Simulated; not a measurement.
# Molecular dynamics of CH$_{5}$F$_{3}$SSi

The input (input.yaml):

```yaml
crystal:
  periodic: [false, false, false]
  atoms:
    - { symbol: Si, position_ang: [-0.5797, -0.1276, -0.8423] }
    - { symbol: C, position_ang: [0.6995, -0.7492, 0.8075] }
    - { symbol: F, position_ang: [-1.6734, 0.4071, -1.8876] }
    - { symbol: F, position_ang: [0.7019, 0.1636, -1.749] }
    - { symbol: F, position_ang: [-1.191, -1.6015, -0.7728] }
    - { symbol: H, position_ang: [0.1671, 0.53, 0.9577] }
    - { symbol: S, position_ang: [-0.9493, 1.8937, 0.621] }
    - { symbol: H, position_ang: [0.1219, -1.3891, 1.4671] }
    - { symbol: H, position_ang: [1.5468, -0.3499, 1.3751] }
    - { symbol: H, position_ang: [1.2025, -1.3786, 0.0724] }
    - { symbol: H, position_ang: [-0.0463, 2.6015, -0.0491] }
magnetization:
  spin_polarized: true
basis:
  gaussian: { orbitals: STO-3G }
hamiltonian:
  xc: b3lyp
  dispersion: d4
md:
  timestep: 0.5
  n_steps: 150
  ensemble: nve
  temperature: 600.0
  initial_velocities: maxwell_boltzmann
  seed: 687217
```

Command:

```bash
$ dft run input.yaml --threads 1 --pin off --max-ram 2048MiB --backend cpu --events-out ev --progress --plain --runs-dir out
```

It starts from a rough guess of a transition structure, not a stationary point.

Output, in part (step lines, the closing report, with atoms numbered from 0):

```
md step     0: t =     0.00 fs  T =   600.0 K  F+E_penalty+E_count = -27637.27652004 eV  E_kin = 0.698004 eV  conserved = -27636.57851605 eV  (26 SCF iters)
[... lines left out ...]
Total energy: -27639.75158366 eV, -1015.7421358029 hartree
Atom 0 at    -1.009559     0.278655    -1.299495 Å, force    -1.898986     0.268817    -1.907481 eV/Å
Atom 1 at     2.554399    -1.137573     2.628585 Å, force     1.341912    -3.318233     3.611177 eV/Å
Atom 2 at    -2.135977     0.424801    -2.727449 Å, force     2.601649    -0.172244     3.265171 eV/Å
Atom 3 at     0.546064     0.107473    -1.783850 Å, force    -0.136742     0.152613    -0.434478 eV/Å
Atom 4 at    -1.360211    -1.087682    -0.504969 Å, force    -0.453521    -1.270961    -0.597277 eV/Å
Atom 5 at     2.391466    -2.027476     3.414287 Å, force     0.339200     3.049786    -1.589222 eV/Å
Atom 6 at    -1.040695     1.498571     0.477498 Å, force     0.579912     1.056202    -0.278286 eV/Å
Atom 7 at     1.700155    -0.620389     2.378240 Å, force    -3.010422     1.563632    -0.131208 eV/Å
Atom 8 at     2.837211    -1.641508     1.770916 Å, force     0.963891    -1.472655    -2.739274 eV/Å
Atom 9 at     3.355560    -0.441686     2.843961 Å, force     0.349074     0.186392     0.835990 eV/Å
Atom 10 at     0.333723     1.660836     0.456933 Å, force    -0.675967    -0.043349    -0.035111 eV/Å
Dipole moment:     0.137070     0.101940    -0.113554 e Å
```

The steps, from the saved trajectory:

```json
{"time (fs)": "0", "T (K)": "600", "potential energy less start (eV)": "0.000", "conserved less start (meV/atom)": "0.00"}
{"time (fs)": "2.5", "T (K)": "601", "potential energy less start (eV)": "0.001", "conserved less start (meV/atom)": "0.15"}
{"time (fs)": "5", "T (K)": "655", "potential energy less start (eV)": "-0.062", "conserved less start (meV/atom)": "0.14"}
{"time (fs)": "7.5", "T (K)": "887", "potential energy less start (eV)": "-0.332", "conserved less start (meV/atom)": "0.26"}
{"time (fs)": "10", "T (K)": "1449", "potential energy less start (eV)": "-0.991", "conserved less start (meV/atom)": "-0.33"}
{"time (fs)": "12.5", "T (K)": "1537", "potential energy less start (eV)": "-1.084", "conserved less start (meV/atom)": "0.50"}
{"time (fs)": "15", "T (K)": "2212", "potential energy less start (eV)": "-1.879", "conserved less start (meV/atom)": "-0.28"}
{"time (fs)": "17.5", "T (K)": "2302", "potential energy less start (eV)": "-1.976", "conserved less start (meV/atom)": "0.32"}
{"time (fs)": "20", "T (K)": "2902", "potential energy less start (eV)": "-2.684", "conserved less start (meV/atom)": "-0.56"}
{"time (fs)": "22.5", "T (K)": "2662", "potential energy less start (eV)": "-2.392", "conserved less start (meV/atom)": "0.61"}
{"time (fs)": "25", "T (K)": "3081", "potential energy less start (eV)": "-2.889", "conserved less start (meV/atom)": "-0.29"}
{"time (fs)": "27.5", "T (K)": "2886", "potential energy less start (eV)": "-2.655", "conserved less start (meV/atom)": "0.35"}
{"time (fs)": "30", "T (K)": "3375", "potential energy less start (eV)": "-3.235", "conserved less start (meV/atom)": "-0.57"}
{"time (fs)": "32.5", "T (K)": "3131", "potential energy less start (eV)": "-2.940", "conserved less start (meV/atom)": "0.45"}
{"time (fs)": "35", "T (K)": "3368", "potential energy less start (eV)": "-3.222", "conserved less start (meV/atom)": "-0.15"}
{"time (fs)": "37.5", "T (K)": "3180", "potential energy less start (eV)": "-2.999", "conserved less start (meV/atom)": "0.18"}
{"time (fs)": "40", "T (K)": "3258", "potential energy less start (eV)": "-3.098", "conserved less start (meV/atom)": "-0.56"}
{"time (fs)": "42.5", "T (K)": "2782", "potential energy less start (eV)": "-2.537", "conserved less start (meV/atom)": "0.15"}
{"time (fs)": "45", "T (K)": "2694", "potential energy less start (eV)": "-2.436", "conserved less start (meV/atom)": "0.05"}
{"time (fs)": "47.5", "T (K)": "2579", "potential energy less start (eV)": "-2.300", "conserved less start (meV/atom)": "0.12"}
{"time (fs)": "50", "T (K)": "2776", "potential energy less start (eV)": "-2.535", "conserved less start (meV/atom)": "-0.40"}
{"time (fs)": "52.5", "T (K)": "2626", "potential energy less start (eV)": "-2.358", "conserved less start (meV/atom)": "-0.08"}
{"time (fs)": "55", "T (K)": "2454", "potential energy less start (eV)": "-2.155", "conserved less start (meV/atom)": "0.22"}
{"time (fs)": "57.5", "T (K)": "2496", "potential energy less start (eV)": "-2.206", "conserved less start (meV/atom)": "-0.07"}
{"time (fs)": "60", "T (K)": "2431", "potential energy less start (eV)": "-2.131", "conserved less start (meV/atom)": "-0.12"}
{"time (fs)": "62.5", "T (K)": "2549", "potential energy less start (eV)": "-2.272", "conserved less start (meV/atom)": "-0.37"}
{"time (fs)": "65", "T (K)": "2442", "potential energy less start (eV)": "-2.140", "conserved less start (meV/atom)": "0.31"}
{"time (fs)": "67.5", "T (K)": "2687", "potential energy less start (eV)": "-2.429", "conserved less start (meV/atom)": "-0.13"}
{"time (fs)": "70", "T (K)": "2735", "potential energy less start (eV)": "-2.482", "conserved less start (meV/atom)": "0.08"}
{"time (fs)": "72.5", "T (K)": "2971", "potential energy less start (eV)": "-2.763", "conserved less start (meV/atom)": "-0.45"}
{"time (fs)": "75", "T (K)": "2731", "potential energy less start (eV)": "-2.475", "conserved less start (meV/atom)": "0.43"}
```

All steps were run. The conserved energy stayed within 0.66 meV per atom of its start (net change 0.43 meV per atom), so the integration is sound. The kinetic energy rose, since the run started high on the potential surface and went downhill. It ends in pieces (CH4 + F3HSSi), so much of that is their flight and rotation, not heat. A run of 0.075 ps of so small a system gives no equilibrium averages. The orbitals were unrestricted but ended closed-shell. Limits of this set-up: minimal basis.

The planned step would form Si1–S7, C2–H6 and break Si1–C2, H6–S7. These pairs go: Si1–S7 2.52 → 2.16 Å, C2–H6 1.39 → 1.20 Å, Si1–C2 2.18 → 5.49 Å, H6–S7 1.79 → 5.73 Å. In the last frame they stand as after the step (other bonds may differ from the relaxed reactants and products). It ends as CH4 + F3HSSi. Pairs count as bonded within 1.25 times the sum of covalent radii (0.12 Å more for H–H).

Last frame:

```xyz
11
Properties=species:S:1:pos:R:3
Si -1.010 0.279 -1.300
C 2.554 -1.138 2.629
F -2.136 0.425 -2.727
F 0.546 0.107 -1.784
F -1.360 -1.088 -0.505
H 2.392 -2.027 3.414
S -1.041 1.499 0.477
H 1.700 -0.620 2.378
H 2.837 -1.641 1.771
H 3.356 -0.442 2.844
H 0.334 1.661 0.457
```

Run time: 10 min on 1 thread of Arm Neoverse V2, with other jobs on the host, peak memory 0.17 GiB.
